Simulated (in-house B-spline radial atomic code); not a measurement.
Inner levels of radon as electrons are removed. A shift is the extra binding of the orbital against the neutral atom ([Xe] 4f14 5d10 6s2 6p6). Computed with an all-electron radial atomic-structure program (B-spline basis): non-relativistic Hartree-Fock, average of the configuration, point nuclei.

This level leaves out relativity, spin-orbit splitting included, which matters for heavy ions.

```json
{"ion": "Rn6+", "configuration": "[Xe] 4f14 5d10 6s2", "shift of 5d (eV)": "67.194", "shift of 4d (eV)": "68.8", "shift of 4s (eV)": "68.79", "radius of 5d (bohr)": "1.0427", "radius of 4d (bohr)": "0.40027", "radius of 4s (bohr)": "0.39826", "Σ<r²> (bohr²)": "33.873", "change of density at nucleus (bohr⁻³)": "41.241"}
{"ion": "Rn7+", "configuration": "[Xe] 4f14 5d10 6s1", "shift of 5d (eV)": "?", "shift of 4d (eV)": "?", "shift of 4s (eV)": "?", "radius of 5d (bohr)": "?", "radius of 4d (bohr)": "?", "radius of 4s (bohr)": "?", "Σ<r²> (bohr²)": "?", "change of density at nucleus (bohr⁻³)": "?"}
{"ion": "Rn8+", "configuration": "[Xe] 4f14 5d10", "shift of 5d (eV)": "96.302", "shift of 4d (eV)": "99.289", "shift of 4s (eV)": "99.034", "radius of 5d (bohr)": "1.0311", "radius of 4d (bohr)": "0.40015", "radius of 4s (bohr)": "0.39831", "Σ<r²> (bohr²)": "25.646", "change of density at nucleus (bohr⁻³)": "-74.957"}
{"ion": "Rn9+", "configuration": "[Xe] 4f14 5d9", "shift of 5d (eV)": "117.23", "shift of 4d (eV)": "123.24", "shift of 4s (eV)": "123.1", "radius of 5d (bohr)": "1.014", "radius of 4d (bohr)": "0.40039", "radius of 4s (bohr)": "0.39821", "Σ<r²> (bohr²)": "23.951", "change of density at nucleus (bohr⁻³)": "-62.843"}
{"ion": "Rn10+", "configuration": "[Xe] 4f14 5d8", "shift of 5d (eV)": "138.71", "shift of 4d (eV)": "147.97", "shift of 4s (eV)": "147.94", "radius of 5d (bohr)": "0.99839", "radius of 4d (bohr)": "0.40023", "radius of 4s (bohr)": "0.3981", "Σ<r²> (bohr²)": "22.367", "change of density at nucleus (bohr⁻³)": "-49.836"}
{"ion": "Rn11+", "configuration": "[Xe] 4f14 5d7", "shift of 5d (eV)": "?", "shift of 4d (eV)": "?", "shift of 4s (eV)": "?", "radius of 5d (bohr)": "?", "radius of 4d (bohr)": "?", "radius of 4s (bohr)": "?", "Σ<r²> (bohr²)": "?", "change of density at nucleus (bohr⁻³)": "?"}
{"ion": "Rn12+", "configuration": "[Xe] 4f14 5d6", "shift of 5d (eV)": "183.23", "shift of 4d (eV)": "199.6", "shift of 4s (eV)": "199.84", "radius of 5d (bohr)": "0.96965", "radius of 4d (bohr)": "0.39984", "radius of 4s (bohr)": "0.39784", "Σ<r²> (bohr²)": "19.476", "change of density at nucleus (bohr⁻³)": "-21.121"}
{"ion": "Rn13+", "configuration": "[Xe] 4f14 5d5", "shift of 5d (eV)": "206.24", "shift of 4d (eV)": "226.47", "shift of 4s (eV)": "226.84", "radius of 5d (bohr)": "0.95635", "radius of 4d (bohr)": "0.39961", "radius of 4s (bohr)": "0.39769", "Σ<r²> (bohr²)": "18.15", "change of density at nucleus (bohr⁻³)": "-5.487"}
{"ion": "Rn14+", "configuration": "[Xe] 4f14 5d4", "shift of 5d (eV)": "?", "shift of 4d (eV)": "?", "shift of 4s (eV)": "?", "radius of 5d (bohr)": "?", "radius of 4d (bohr)": "?", "radius of 4s (bohr)": "?", "Σ<r²> (bohr²)": "?", "change of density at nucleus (bohr⁻³)": "?"}
{"ion": "Rn15+", "configuration": "[Xe] 4f14 5d3", "shift of 5d (eV)": "253.68", "shift of 4d (eV)": "282.2", "shift of 4s (eV)": "282.88", "radius of 5d (bohr)": "0.93154", "radius of 4d (bohr)": "0.39907", "radius of 4s (bohr)": "0.39734", "Σ<r²> (bohr²)": "15.696", "change of density at nucleus (bohr⁻³)": "28.349"}
{"ion": "Rn16+", "configuration": "[Xe] 4f14 5d2", "shift of 5d (eV)": "278.09", "shift of 4d (eV)": "311.03", "shift of 4s (eV)": "311.87", "radius of 5d (bohr)": "0.91992", "radius of 4d (bohr)": "0.39875", "radius of 4s (bohr)": "0.39714", "Σ<r²> (bohr²)": "14.557", "change of density at nucleus (bohr⁻³)": "46.532"}
{"ion": "Rn17+", "configuration": "[Xe] 4f14 5d1", "shift of 5d (eV)": "302.94", "shift of 4d (eV)": "340.48", "shift of 4s (eV)": "341.5", "radius of 5d (bohr)": "0.90875", "radius of 4d (bohr)": "0.39841", "radius of 4s (bohr)": "0.39692", "Σ<r²> (bohr²)": "13.47", "change of density at nucleus (bohr⁻³)": "65.516"}
```

Task: Fill in the row of Rn7+.

Result: shift of 5d (eV): 81.498; shift of 4d (eV): 83.745; shift of 4s (eV): 83.62; radius of 5d (bohr): 1.037; radius of 4d (bohr): 0.40021; radius of 4s (bohr): 0.39829; Σ<r²> (bohr²): 29.586; change of density at nucleus (bohr⁻³): -13.154.

Task: Fill in the row of Rn11+.

Result: shift of 5d (eV): 160.72; shift of 4d (eV): 173.43; shift of 4s (eV): 173.53; radius of 5d (bohr): 0.98364; radius of 4d (bohr): 0.40005; radius of 4s (bohr): 0.39798; Σ<r²> (bohr²): 20.879; change of density at nucleus (bohr⁻³): -35.914.

Task: Fill in the row of Rn14+.

Result: shift of 5d (eV): 229.73; shift of 4d (eV): 254.01; shift of 4s (eV): 254.53; radius of 5d (bohr): 0.94367; radius of 4d (bohr): 0.39935; radius of 4s (bohr): 0.39752; Σ<r²> (bohr²): 16.892; change of density at nucleus (bohr⁻³): 11.012.

Run times: 13 timed runs behind this took 0.07 to 0.13 s of wall time each (median 0.1 s), on one thread (processor not recorded).
